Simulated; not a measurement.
The numbers below are computed, except where a source is named.
Species: Np4+. Configuration: [Rn] 5f3. Level of theory: scalar-relativistic Kohn-Sham, LDA (Slater exchange, Perdew-Wang correlation), spin-unpolarised, spherical densities, finite nucleus; Fermi nuclear charge, rms radius 5.7436 fm (a radial shooting solver on a logarithmic mesh with Libxc functionals).

Normalised radial functions P(r) = r R(r), r in bohr:

```
   r/bohr * 6s (the largest magnitude, 1, reaches the edge; | marks zero)
 0.002931                             |  *
 0.004005                             |   *
 0.005471                             |   *
 0.007414                             |  *
  0.01013                             | *
  0.01384                             |*
  0.01875                           * |
  0.02562                         *   |
    0.035                       *     |
  0.04744                         *   |
  0.06481                             |*
  0.08783                             |     *
     0.12                             |      *
   0.1639                            *|
   0.2222                   *         |
   0.3035                      *      |
   0.4146                             |        *
    0.562                             |              *
   0.7677                            *|
    1.049       *                     |
    1.421  *                          |
    1.942             *               |
    2.632                        *    |
    3.595                            *|
    4.912                             *
    6.657                             *
    9.095                             *
```

6s: eigenvalue -87.188 eV, 5 radial nodes at r = 0.0151, 0.0622, 0.160, 0.352, 0.761 bohr, <r> = 1.41 bohr, 90 % of the charge inside 1.99 bohr.

Cost: the run behind this needed 0.25 s of wall time on one thread (processor not recorded).
